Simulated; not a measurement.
**Energy profile**

The step: CH₆Si ([CH3][SiH3]) + C₂H₃N (CC#N) → C₃H₉NSi (CC(C)=N[SiH3]); bonds formed: Si1–N6, C2–C7; bonds broken: Si1–C2 (atoms numbered as in the saddle structure below).

```
atom    x (Å)    y (Å)    z (Å)
 Si1  -1.4776  -0.2296   1.2969
  C2   0.5413  -0.9621   0.5471
  H3  -2.7085  -0.5803   0.5412
  H4  -1.4330  -1.3168   2.3383
  H5  -1.5572   0.9931   2.1381
  N6  -0.8523   0.9030  -0.2640
  C7   0.2024   0.6047  -0.7359
  C8   1.2201   0.8859  -1.7493
  H9  -0.2320  -1.2938  -0.1294
 H10   1.1621  -1.7881   0.9003
 H11   0.6847  -0.0655   1.1301
 H12   0.9229   1.7496  -2.3479
 H13   2.1792   1.0831  -1.2685
 H14   1.3479   0.0169  -2.3969
```

Electronic energies by CCSD(T) at an estimated basis limit (MP2 extrapolated from triple and quadruple zeta, plus CCSD(T) − MP2 in triple zeta), on PBE0-D4/def2-TZVP structures; C3H9NSi, singlet; no counterpoise correction. Basis: def2-TZVPP and def2-QZVPP; cores frozen in the correlated methods. Extrapolation: Hartree–Fock as exp(−7.88 √X), correlation as X^−2.97.

(1) Give the profile in kJ/mol, counted from the separated reactants. (To be estimated.)

T1 diagnostic: at most 0.015.

Results:

(1) By the calculation:
```
                                                                                                                                                   point  kJ/mol
separated: CH6Si (linked as [CH3][SiH3]; Si1, C2, H3, H4, H5, H9, H10, H11; singlet) + C2H3N (linked as [CH3][C][N]; N6, C7, C8, H12, H13, H14; singlet)     0.0
                                                                                                                                         start structure   -12.2
                                                                                                                                                  saddle   311.5
                                                                                                                                           end structure   -53.3
```

For scale, one of the runs: CCSD(T)/def2-TZVPP, 292 basis functions, launched by `dft run in.yaml --threads 8 --pin off --events-out ev --progress --plain --max-ram 19148MiB`. Time: 89 s of wall clock on 8 CPU threads of an Intel Xeon Platinum 8488C; the host was shared. Peak host memory: 9.4 GiB.
